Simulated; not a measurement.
Reactions of C7H16 (`CCCCC(C)C`).

Isolated molecules relaxed with PBE0-D4/def2-TZVP; ΔE leaves out vibrations. CCSD(T)/CBS is the MP2 limit (def2-TZVPP, def2-QZVPP) plus CCSD(T) − MP2 in def2-TZVPP, frozen cores. This one scheme is used for every species. Functionals use def2-TZVPP. For Ge outer-core shells are correlated without core-valence functions, which leaves a few kJ/mol of doubt a bond. Scalar relativity is left out up to krypton. One conformer a species, not always the lowest.

```
                                                          reaction  HF/CBS(def2) (kJ/mol)  PBE0-D4 (kJ/mol)  ωB97X-V (kJ/mol)  B2PLYP (kJ/mol)  CCSD(T)/CBS(def2) (kJ/mol)
                             `CCCCC(C)C` + NH₃ → `CCCCN` + propane                     27                38                37               35                          45
`CCCCC(C)C` + `CC(C)[O][Ge][OH]` → `CC(C)[O][Ge][O]C(C)C` + `CCCC`                     12                23                20               17                          25
       `CCCCC(C)C` + `C=CCN[SiH3]` → `C=CCN([SiH3])C(C)C` + `CCCC`                     37                25                25               29                          27
           `CCCCC(C)C` + `O[CH2][ZnH]` → `CO[CH2][ZnH]` + `CCCCCC`                     26                36                32               33                          39
               `CCCCC(C)C` + acetaldehyde → `CCCC(C)=O` + `CC(C)C`                    -29               -30               -30              -29                         -28
```

Largest T1 diagnostic: 0.014, for `O[CH2][ZnH]`.

Wall-clock times of runs on species here (4 to 23 atoms): PBE0-D4/def2-TZVPP single point (15 runs), 0.46 to 7.5 s each on 2 to 4 threads, plus one NVIDIA H100 GPU for 6 of the runs; PBE0-D4/def2-TZVP vibrational analysis (8 runs), 7.5 s to 4.2 min each on 2 to 4 threads. They ran on various AMD EPYC, Arm Neoverse and Intel Xeon processors (where recorded). Some hosts and some GPUs were shared, and the program was a development build.
